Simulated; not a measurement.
Q: These are the eigenvalues of the occupied orbitals of an atom or ion with whole-number occupations (eV). Calculated with a radial shooting solver on a logarithmic mesh with Libxc functionals: scalar-relativistic Kohn-Sham, r2SCAN, spin-polarised, spherical densities, finite nucleus; meta-GGA in the generalised Kohn-Sham scheme; Fermi nuclear charge, rms radius of each element as measured or else 0.836 A^(1/3) + 0.57 fm.

| orbital | eigenvalue |
|---|---|
| 1s up | -135638.7 |
| 1s down | -135638.7 |
| 2s up | -26039.54 |
| 2s down | -26039.54 |
| 2p up | -21122.28 |
| 2p down | -21122.27 |
| 3s up | -6726.681 |
| 3s down | -6725.939 |
| 3p up | -5377.550 |
| 3p down | -5376.763 |
| 3d up | -4314.942 |
| 3d down | -4314.340 |
| 4s up | -1788.650 |
| 4s down | -1788.305 |
| 4p up | -1347.744 |
| 4p down | -1347.533 |
| 4d up | -941.0380 |
| 4d down | -940.7662 |
| 4f up | -525.3064 |
| 4f down | -524.7009 |
| 5s up | -413.7797 |
| 5s down | -411.7659 |
| 5p up | -274.5949 |
| 5p down | -271.7966 |
| 5d up | -136.9097 |
| 5d down | -133.5547 |
| 6s up | -65.0982 |
| 6s down | -62.5148 |
| 6p up | -32.3024 |
| 6p down | -30.6003 |
| 5f up | -11.9012 |
| 7s up | -9.8492 |
| 5f down | -8.7987 |

Which element is it, and in what charge state? The configuration may be excited. Open shells, if any, are filled with parallel spins first.

A: Z = 98, californium, charge +1: Cf+ in [Rn] 5f10 7s1. The list shows which subshells hold electrons but not how many an open one holds; the 1s level, -4984.6 hartree, gives Z - s = 99.8 by -(Z - s)^2/2, which with screening and relativity narrows Z to a few neighbours, and the depths of the outer levels then fix element, charge and occupations together.

Time and hardware: the run behind this took 0.44 s on one thread (processor not recorded).
